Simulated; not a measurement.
Reactions of `BSBS`.

Program: an electronic-structure code. Geometries: PBE0-D4/def2-TZVP. ΔE: electronic, gas phase. CCSD(T)/CBS adds triple-zeta CCSD(T) − MP2 to the extrapolated MP2 energy (def2 sets, frozen cores). This one scheme is used for every species. Functionals use def2-TZVPP. For Ge outer-core shells are correlated without core-valence functions, which leaves a few kJ/mol of doubt a bond. Scalar relativity is left out up to krypton. One conformer a species, not always the lowest.

```csv
reaction,CCSD(T)/CBS(def2) (kJ/mol)
`BSBS` + `S[CH2][GeH3]` → `SBS` + `BS[CH2][GeH3]`,-30
`BSBS` + CH₄ → `BSBC` + H₂S,81
`BSBS` + `CC(C)OB(O)Cl` → `CC(C)OBS` + `BSB(O)Cl`,17
`BSBS` + `C=CN(C)C` → `BN(C)C=C` + `CSBS`,?
`BSBS` + `C=CSC` → `BSC=C` + `CSBS`,?
`BSBS` + `O[SiH2]S[SiH3]` → `BO[SiH2]S[SiH3]` + `SBS`,-56
`BSBS` + `BNC` → `BN(B)C` + `SBS`,?
`BSBS` + `CB(O)S` → `BSBC` + `OB(S)S`,23
`BSBS` + `C[O][Al]([Cl])[Cl]` → `B[O][Al]([Cl])[Cl]` + `CSBS`,-110
`BSBS` + HCl → `SBCl` + `BS`,-27
```

Problem. Fill in the missing values. (Estimate.)

Solution. The calculation gave: `BSBS` + `C=CN(C)C` → `BN(C)C=C` + `CSBS`: -90.5 kJ/mol; `BSBS` + `C=CSC` → `BSC=C` + `CSBS`: -25.2 kJ/mol; `BSBS` + `BNC` → `BN(B)C` + `SBS`: -18.9 kJ/mol.

Largest T1 diagnostic: 0.015, for `BSBS`.

Wall times of runs on species here: PBE0-D4/def2-TZVP vibrational analysis (20 runs), 1.5 s to 3.9 min each. They ran on 2 to 4 threads of various AMD EPYC, Arm Neoverse and Intel Xeon processors (where recorded). Some shared hosts; development build.
